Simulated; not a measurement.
Species: Rn I. Configuration: [Xe] 4f14 5d10 6s1 6p6 5f1 (not the ground configuration). All-electron calculation, non-relativistic Kohn-Sham, PBEsol, spin-polarised, spherical densities, point nucleus; open shells are filled with parallel spins first (spin-orbit coupling, left out, can overturn this in heavy ions); relativity is left out, which matters for an element this heavy. Program: a radial shooting solver on a logarithmic mesh with Libxc functionals.

Unscreened Slater integrals over Kohn-Sham orbitals (cm^-1). They are taken over the spin-up orbitals.

integral,value
"F0(5f,5f)",12004
"F2(5f,5f)",6987.7
"F4(5f,5f)",4785.4
"F6(5f,5f)",3590.3
"F0(5f,6p)",14834
"F2(5f,6p)",745.00
"G2(5f,6p)",151.76
"G4(5f,6p)",98.978
"F0(5f,6s)",14850
"G3(5f,6s)",100.76
"F0(5f,5d)",14893
"F2(5f,5d)",222.44
"F4(5f,5d)",55.434
"G1(5f,5d)",86.910
"G3(5f,5d)",51.640
"G5(5f,5d)",36.089
"F0(6p,6p)",83383
"F2(6p,6p)",45552
"F0(6p,6s)",89060
"G1(6p,6s)",60211
"F0(6p,5d)",102980
"F2(6p,5d)",31337
"G1(6p,5d)",9076.8
"G3(6p,5d)",8603.8
"F0(6s,6s)",96474
"F0(6s,5d)",116500
"G2(6s,5d)",14500
"F0(5d,5d)",186230
"F2(5d,5d)",98608
"F4(5d,5d)",66695

Derived for the open shells (J is the average intra-shell exchange parameter used in DFT+U). 5f: F4/F2 = 0.685, F6/F2 = 0.514, J = (286 F2 + 195 F4 + 250 F6)/6435 = 595.1 cm^-1.

Time and hardware: the run behind this took 0.51 s of wall time on one thread (processor not recorded).
